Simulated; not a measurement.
Reaction (hydrogenolysis of a C–C bond): `BCC(Cl)Cl` + H₂ → `ClCCl` + `BC`

Gas-phase electronic energies from the program, PBE0-D4/def2-TZVP geometries. CCSD(T)/CBS adds triple-zeta CCSD(T) − MP2 to the extrapolated MP2 energy (def2 sets, frozen cores). This one scheme is used for every species. Functionals use def2-TZVPP. B3LYP here is the variant with VWN-RPA as its local correlation; programs differ in this. HSE06 is defined as in plane-wave codes. Each species was taken in one conformer, which may not be the lowest.

```tsv
level	ΔE (kJ/mol)	difference from CCSD(T)/CBS
LDA (SPW92)	-39.2	5.8
revPBE-D4	-40.1	4.9
BLYP-D4	-46.4	-1.4
r2SCAN-D4	-46.8	-1.8
B97M-V	-53.0	-8.0
PBE0-D4	-49.6	-4.6
B3LYP-D4	-50.5	-5.5
r2SCANh-D4	-48.0	-3.0
r2SCAN0-D4	-49.8	-4.8
HSE06-D4	-50.0	-5.0
BHLYP-D4	-54.4	-9.4
ωB97X-V	-48.6	-3.6
ωB97M-V	-47.8	-2.8
B2PLYP	-55.4	-10.4
PBE	-55.0	-10.0
revPBE	-61.9	-16.9
BLYP	-64.8	-19.8
PBE0	-57.3	-12.3
r2SCANh	-50.6	-5.6
r2SCAN0	-52.6	-7.6
HSE06	-57.2	-12.2
BHLYP	-65.5	-20.5
CAM-B3LYP	-60.6	-15.6
LC-ωPBE	-57.4	-12.4
RPA@PBE/def2-TZVPP	-45.2	-0.2
HF/def2-SVP	-69.7	-24.7
MP2/def2-SVP	-35.0	10.0
CCSD/def2-SVP	-45.5	-0.5
CCSD(T)/def2-SVP	-40.3	4.7
HF/def2-TZVPP	-74.2	-29.2
MP2/def2-TZVPP	-39.2	5.8
SCS-MP2/def2-TZVPP	-45.9	-0.9
CCSD/def2-TZVPP	-52.2	-7.2
CCSD(T)/def2-TZVPP	-46.1	-1.1
HF/def2-QZVPP	-74.6	-29.6
MP2/def2-QZVPP	-38.7	6.3
SCS-MP2/def2-QZVPP	-45.6	-0.6
HF/CBS(def2)	-74.7	-29.7
MP2/CBS(def2)	-38.1	6.9
CCSD/CBS(def2)	-51.1	-6.1
CCSD(T)/CBS	-45.0	0
```

(1) What do rigid-rotor, harmonic-oscillator terms from PBE0-D4/def2-TZVP frequencies (298.15 K, 1 bar) make of the CCSD(T)/CBS value? (An estimate is asked.)

Largest T1 diagnostic among the species: 0.010.

Results:

(1) Computed: ΔZPE = +20.0 kJ/mol, ΔH = -28.6 kJ/mol, ΔS = 49 J/(mol·K), ΔG = -43.2 kJ/mol.

At CCSD(T), def2-SVP lies +4.7 kJ/mol from the extrapolated value and def2-TZVPP −1.1 kJ/mol. From r2SCAN to r2SCAN0 (25 % exact exchange), in def2-TZVPP and without D4, ΔE moves by −3.5 kJ/mol. Leaving LDA and LC-ωPBE aside and taking each functional with its dispersion term where it has one, the values spread over 15.4 kJ/mol, from B2PLYP to revPBE-D4. LDA lies +15.8 kJ/mol from PBE without D4.

CCSD(T)/CBS has its own doubt, a few kJ/mol and more with outer-core shells, so smaller differences from it don't rank the levels.

Wall-clock times of runs on species here (2 to 10 atoms): CCSD(T)/def2-SVP single point (4 runs), 0.1 to 4 s each; BHLYP-D4/def2-TZVPP single point (4 runs), 0.1 to 3.3 s each; B3LYP-D4/def2-TZVPP single point (4 runs), 0.1 to 5.5 s each; wB97X-V/def2-TZVPP single point (4 runs), 0.15 to 8.5 s each; CCSD(T)/def2-TZVPP single point (4 runs), 0.1 s to 2.3 min each; PBE0-D4/def2-TZVP vibrational analysis (4 runs), 0.15 s to 2.4 min each. They ran on 2 to 4 threads of Arm Neoverse N1 or Arm Neoverse V1 (where recorded). Some hosts were shared with other jobs. The program was a development build.
